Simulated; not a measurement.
Reactions of C$_{2}$H$_{3}$IO, SMILES `CC(=O)I`.

Program: an electronic-structure code. Geometries: PBE0-D4/def2-TZVP. ΔE: electronic, gas phase. CCSD(T)/CBS adds triple-zeta CCSD(T) − MP2 to the extrapolated MP2 energy (def2 sets, frozen cores). This one scheme is used for every species, atoms too. DFT in def2-TZVPP. B3LYP here is the variant with VWN-RPA as its local correlation; programs differ in this. Open shells (•) are unrestricted, without spin–orbit coupling. Spin–orbit coupling would lower the free atoms: a little for C, O; strongly for I. def2 core potentials past Kr. For I outer-core shells are correlated without core-valence functions, so the limit isn't a true one: a few kJ/mol of doubt a bond, and 10 to 20 or more in all where bonds break to atoms. Each species was taken in one conformer, which may not be the lowest.

```csv
reaction,CCSD/CBS(def2) (kJ/mol),r2SCAN-D4 (kJ/mol),ωB97X-V (kJ/mol),B3LYP-D4 (kJ/mol)
`CC(=O)I` + NH₃ → `CC(N)=O` + HI,-35,-30,-46,-31
`CC(=O)I` → `C[C]=O`• + I•,246,258,243,245
`CC(=O)I` → 2 C• + 3 H• + I• + O•,2630,2716,2683,2691
`CC(=O)I` + CH₃NH₂ → `CNC(C)=O` + HI,-56,-52,-66,-52
```

Problem. Give the CCSD(T)/CBS values in the same order. (Estimate.)

Solution. The program gave: -28, 264, 2692, -50 kJ/mol.

Largest T1 diagnostic: 0.019, for `C[C]=O`•.

Wall times of runs on species here (2 to 12 atoms): PBE0-D4/def2-TZVPP single point (7 runs), 0.35 to 2.4 s each; PBE0-D4/def2-TZVP vibrational analysis (6 runs), 3.6 to 61 s each. They ran on 2 to 4 threads of AMD EPYC 7R13 or Arm Neoverse V1 (where recorded). Some hosts were shared, so the times are rough. The program was a development build.
